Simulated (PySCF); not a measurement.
# A survey of 15N NMR shifts

PySCF 2.14 calculation with GFN2-xTB structure and GIAO PBE0/pcSseg-1 shieldings; a single conformation, rapidly exchanging positions averaged, non-relativistic Hamiltonian, no solvent.

Shieldings were converted by a linear fit to measured shifts: 15N: δ = -148.07 − 0.921σ (rms 6.3 ppm, 71 shifts vs CH3NO2, solution or neat liquid). Occasional misses reach two or three times the rms, and more in compound classes unlike the fitted ones.

(1) Give the 15N shifts of `C=CN1CCC1`, `C=C(C)[Si@@](C)(N)[SiH3]`, `C=N[Si@@H](NC)N(C)[SiH3]`, `N#C[SiH2]CCN[SiH2]O`, `C=C1C=C(C)C(C#N)=C1`, `CN(C)[SiH2][C@H](F)CC#N`.

(2) Match the shifts -90.5, -319.6, -379.8 ppm to `C=CN1CCC1`, `C[C@@H]([SiH3])[Si@@H](N)C[SiH3]`, `C=C1C=C(C)C(C#N)=C1`.

## Answers

(1) 
```
                                                     compound                      environment  δ (ppm)
                                                    C=CN1CCC1                 enamine nitrogen   -319.6
                                     C=C(C)[Si@@](C)(N)[SiH3]       nitrogen bonded to Si, 2 H   -376.1
  [CH2:1]=[N:2][Si@@H:3]([NH:4][CH3:5])[N:6]([CH3:7])[SiH3:8]               N2: imine nitrogen      8.2
  [CH2:1]=[N:2][Si@@H:3]([NH:4][CH3:5])[N:6]([CH3:7])[SiH3:8]  N4: nitrogen bonded to C, Si, H   -367.4
  [CH2:1]=[N:2][Si@@H:3]([NH:4][CH3:5])[N:6]([CH3:7])[SiH3:8]   N6: nitrogen bonded to C, 2 Si   -370.7
        [N:1]#[C:2][SiH2:3][CH2:4][CH2:5][NH:6][SiH2:7][OH:8]             N1: nitrile nitrogen    -62.6
        [N:1]#[C:2][SiH2:3][CH2:4][CH2:5][NH:6][SiH2:7][OH:8]  N6: nitrogen bonded to C, Si, H   -339.4
                                          C=C1C=C(C)C(C#N)=C1                 nitrile nitrogen    -90.5
[CH3:1][N:2]([CH3:3])[SiH2:4][C@H:5]([F:6])[CH2:7][C:8]#[N:9]             N9: nitrile nitrogen   -116.8
[CH3:1][N:2]([CH3:3])[SiH2:4][C@H:5]([F:6])[CH2:7][C:8]#[N:9]   N2: nitrogen bonded to 2 C, Si   -382.9
```

(2) -90.5: C=C1C=C(C)C(C#N)=C1 (nitrile nitrogen); -319.6: C=CN1CCC1 (enamine nitrogen); -379.8: C[C@@H]([SiH3])[Si@@H](N)C[SiH3] (nitrogen bonded to Si, 2 H).

Timing: 9 timed runs behind this (PBE0/pcSseg-1 NMR shielding; inputs of 15 to 22 atoms) took 19 to 81 s of wall time each (median 46 s), on one thread of various Arm Neoverse processors (where recorded). Some hosts were shared with other jobs.
